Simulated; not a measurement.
**Nudged elastic band run: SiC18F2**

The input (input.yaml):

```yaml
crystal:
  lattice:
    - [7.398, 0.0, 0.0]
    - [-3.699, 6.406856, 0.0]
    - [0.0, 0.0, 12.0]
  atoms:
    - { symbol: C, position: [-0.01425969, -0.02802925, 0.073883] }
    - { symbol: C, position: [0.20642631, 0.08222995, 0.07371618] }
    - { symbol: C, position: [-0.01492919, 0.30315671, 0.07372087] }
    - { symbol: C, position: [0.20674567, 0.41404277, 0.07422459] }
    - { symbol: C, position: [-0.01642006, 0.63692214, 0.07372688] }
    - { symbol: C, position: [0.20845473, 0.74941504, 0.07367338] }
    - { symbol: C, position: [0.31886008, -0.0301156, 0.07374275] }
    - { symbol: C, position: [0.53997246, 0.08047096, 0.07381026] }
    - { symbol: C, position: [0.31727008, 0.3034547, 0.07368797] }
    - { symbol: C, position: [0.54203588, 0.41612664, 0.07348552] }
    - { symbol: C, position: [0.31928484, 0.63908101, 0.07348982] }
    - { symbol: C, position: [0.53981304, 0.74908217, 0.07368469] }
    - { symbol: C, position: [0.65019741, -0.02981613, 0.0738195] }
    - { symbol: C, position: [0.8750227, 0.08258617, 0.07381109] }
    - { symbol: C, position: [0.65240825, 0.30529081, 0.07366319] }
    - { symbol: C, position: [0.87298056, 0.41579328, 0.0735617] }
    - { symbol: C, position: [0.65221039, 0.63660916, 0.07369115] }
    - { symbol: C, position: [0.87329289, 0.74712731, 0.0738654] }
    - { symbol: Si, position: [0.18046369, 0.35597397, 0.32526407] }
    - { symbol: F, position: [0.4312928, 0.51512186, 0.3331322] }
    - { symbol: F, position: [0.09739306, 0.52209194, 0.33334521] }
basis:
  ecutwfc: 420.0
kpoints:
  mp_grid: { grid: [2, 2, 1] }
hamiltonian:
  xc: pbe
  dispersion: d3bj
  pseudopotentials: { kind: paw, paw: { folder: soft_1 } }
scf:
  occupations: { method: gaussian, width: 0.05 }
  lower_state_search: "off"
neb:
  images: 7
  f_tol: 0.05
  initial_path: idpp
  max_iterations: 19
  final_atoms:
    - { symbol: C, position: [-0.01642006, -0.02974453, 0.07372688] }
    - { symbol: C, position: [0.20845473, 0.08274837, 0.07367338] }
    - { symbol: C, position: [-0.01425969, 0.30530408, 0.073883] }
    - { symbol: C, position: [0.20642631, 0.41556328, 0.07371618] }
    - { symbol: C, position: [-0.01492919, 0.63649004, 0.07372087] }
    - { symbol: C, position: [0.20674567, 0.7473761, 0.07422459] }
    - { symbol: C, position: [0.31928484, -0.02758566, 0.07348982] }
    - { symbol: C, position: [0.53981304, 0.0824155, 0.07368469] }
    - { symbol: C, position: [0.31886008, 0.30321773, 0.07374275] }
    - { symbol: C, position: [0.53997246, 0.41380429, 0.07381026] }
    - { symbol: C, position: [0.31727008, 0.63678803, 0.07368797] }
    - { symbol: C, position: [0.54203588, 0.74945997, 0.07348552] }
    - { symbol: C, position: [0.65221039, -0.03005751, 0.07369115] }
    - { symbol: C, position: [0.87329289, 0.08046064, 0.0738654] }
    - { symbol: C, position: [0.65019741, 0.3035172, 0.0738195] }
    - { symbol: C, position: [0.8750227, 0.4159195, 0.07381109] }
    - { symbol: C, position: [0.65240825, 0.63862414, 0.07366319] }
    - { symbol: C, position: [0.87298056, 0.74912661, 0.0735617] }
    - { symbol: Si, position: [0.18046369, 0.6893073, 0.32526407] }
    - { symbol: F, position: [0.4312928, 0.84845519, 0.3331322] }
    - { symbol: F, position: [0.09739306, 0.85542527, 0.33334521] }
  order_check: false
```

Launched with:

```bash
$ dft run input.yaml --threads 1 --pin off --max-ram 3072MiB --backend cpu --events-out ev --progress --plain --runs-dir out
```

Output, in part (warnings, iteration lines):

```
NEB end point (image 0): max|allowed force component| = 1.028e-2 eV/Å (the criterion of neb.relax_end_points is 1.000e-2)
NEB end point (image 8): max|allowed force component| = 1.028e-2 eV/Å (the criterion of neb.relax_end_points is 1.000e-2)
NEB iter   1: max|band force component| = 5.007e-1 eV/Å  barrier→ = 0.0947 eV  barrier← = 0.0947 eV  Δτ_max = 0.2000 Å  (117 SCF iters)
NEB iter   2: max|band force component| = 2.896e-1 eV/Å  barrier→ = 0.0531 eV  barrier← = 0.0531 eV  CI = image 4  Δτ_max = 0.1853 Å  (61 SCF iters)
NEB iter   3: max|band force component| = 1.862e-1 eV/Å  barrier→ = 0.0473 eV  barrier← = 0.0473 eV  CI = image 4  Δτ_max = 0.1413 Å  (60 SCF iters)
NEB iter   4: max|band force component| = 1.470e-1 eV/Å  barrier→ = 0.0451 eV  barrier← = 0.0451 eV  CI = image 4  Δτ_max = 0.1956 Å  (54 SCF iters)
NEB iter   5: max|band force component| = 4.112e-1 eV/Å  barrier→ = 0.0774 eV  barrier← = 0.0774 eV  CI = image 6  Δτ_max = 0.1002 Å  (54 SCF iters)
NEB iter   6: max|band force component| = 3.288e-1 eV/Å  barrier→ = 0.0521 eV  barrier← = 0.0521 eV  CI = image 6  Δτ_max = 0.2000 Å  (53 SCF iters)
NEB iter   7: max|band force component| = 5.181e-1 eV/Å  barrier→ = 0.0402 eV  barrier← = 0.0402 eV  CI = image 3  Δτ_max = 0.1994 Å  (59 SCF iters)
NEB iter   8: max|band force component| = 9.853e-2 eV/Å  barrier→ = 0.0403 eV  barrier← = 0.0403 eV  CI = image 3  Δτ_max = 0.0680 Å  (57 SCF iters)
NEB iter   9: max|band force component| = 8.923e-2 eV/Å  barrier→ = 0.0370 eV  barrier← = 0.0370 eV  CI = image 3  Δτ_max = 0.1979 Å  (48 SCF iters)
NEB iter  10: max|band force component| = 8.020e-1 eV/Å  barrier→ = 0.0370 eV  barrier← = 0.0370 eV  CI = image 7  Δτ_max = 0.1006 Å  (57 SCF iters)
NEB iter  11: max|band force component| = 4.360e-1 eV/Å  barrier→ = 0.0342 eV  barrier← = 0.0342 eV  CI = image 4  Δτ_max = 0.1293 Å  (56 SCF iters)
NEB iter  12: max|band force component| = 1.470e-1 eV/Å  barrier→ = 0.0331 eV  barrier← = 0.0331 eV  CI = image 4  Δτ_max = 0.1729 Å  (51 SCF iters)
NEB iter  13: max|band force component| = 1.134e-1 eV/Å  barrier→ = 0.0315 eV  barrier← = 0.0315 eV  CI = image 4  Δτ_max = 0.1657 Å  (56 SCF iters)
NEB iter  14: max|band force component| = 8.617e-2 eV/Å  barrier→ = 0.0288 eV  barrier← = 0.0288 eV  CI = image 4  Δτ_max = 0.1985 Å  (51 SCF iters)
NEB iter  15: max|band force component| = 1.568e0 eV/Å  barrier→ = 0.0290 eV  barrier← = 0.0290 eV  CI = image 2  Δτ_max = 0.1003 Å  (57 SCF iters)
NEB iter  16: max|band force component| = 5.994e-1 eV/Å  barrier→ = 0.0280 eV  barrier← = 0.0280 eV  CI = image 4  Δτ_max = 0.2000 Å  (55 SCF iters)
NEB iter  17: max|band force component| = 9.453e-2 eV/Å  barrier→ = 0.0249 eV  barrier← = 0.0249 eV  CI = image 4  Δτ_max = 0.2000 Å  (55 SCF iters)
NEB iter  18: max|band force component| = 2.846e0 eV/Å  barrier→ = 0.7949 eV  barrier← = 0.7949 eV  CI = image 1  Δτ_max = 0.1007 Å  (55 SCF iters)
NEB iter  19: max|band force component| = 2.717e0 eV/Å  barrier→ = 0.7212 eV  barrier← = 0.7212 eV  CI = image 1  Δτ_max = 0.2000 Å  (53 SCF iters)
Error: NEB band did not converge after 19 iterations: max|band force component| = 2.72e0 eV/Å (threshold 5.0e-2); raise `neb.max_iterations` in a new run, which can start from the last band evaluated (`neb.initial_path`, with `crystal.atoms` and `neb.final_atoms` set to its first and last images), …
```

The run ended unconverged. The band didn't meet its force threshold, so its energies are provisional: the largest band force was still 2.72 eV/Å, and over the last iterations the top moved between 0.02 and 0.79 eV. Limits of this set-up: coarse k mesh, slab without dipole correction.

Final band:

```json
{"image": "0", "path coordinate (Å)": "0.00", "energy (eV)": "0.00"}
{"image": "1", "path coordinate (Å)": "1.17", "energy (eV)": "0.72"}
{"image": "2", "path coordinate (Å)": "2.14", "energy (eV)": "0.02"}
{"image": "3", "path coordinate (Å)": "3.12", "energy (eV)": "0.01"}
{"image": "4", "path coordinate (Å)": "4.10", "energy (eV)": "0.02"}
{"image": "5", "path coordinate (Å)": "4.55", "energy (eV)": "0.02"}
{"image": "6", "path coordinate (Å)": "5.00", "energy (eV)": "0.01"}
{"image": "7", "path coordinate (Å)": "5.44", "energy (eV)": "0.00"}
{"image": "8", "path coordinate (Å)": "5.89", "energy (eV)": "0.00"}
```

The run took 21 min on 1 thread of Arm Neoverse V2, with other jobs on the host, peak memory 1.2 GiB.
